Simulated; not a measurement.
Scan of H2N (cation, charge +1), singlet (an excited state: the ground state is a triplet): symmetric bend, bond length relaxed. Scanned: H-N-H angle. Other coordinates (N-H bond length) were minimised at B3LYP/def2-TZVP. Each profile is relative to its own lowest point.

```csv
a / °,A,B,C
180,23.9,24.4,25.6
169.60,22.8,23.1,24.3
161.60,20.5,20.5,21.7
153.60,17.2,16.9,18.1
145.60,13.3,12.7,13.9
137.60,9.2,8.5,9.6
129.60,5.4,4.6,5.6
121.60,2.4,1.6,2.5
113.60,0.4,0.0,0.5
105.60,0.0,0.0,0.0
97.60,1.3,2.0,1.3
89.60,4.7,6.2,4.6
81.60,10.2,12.7,10.1
73.60,18.0,21.6,17.9
65.60,28.1,33.0,28.0
60,36.6,42.3,36.5
```

Energies in kcal/mol.

Assign the columns to these levels of theory: CCSD on RHF/aug-cc-pVQZ, frozen core; MP2 on RHF/aug-cc-pVQZ, frozen core; RHF/aug-cc-pVQZ.

A is CCSD/aug-cc-pVQZ; B is RHF/aug-cc-pVQZ; C is MP2/aug-cc-pVQZ.
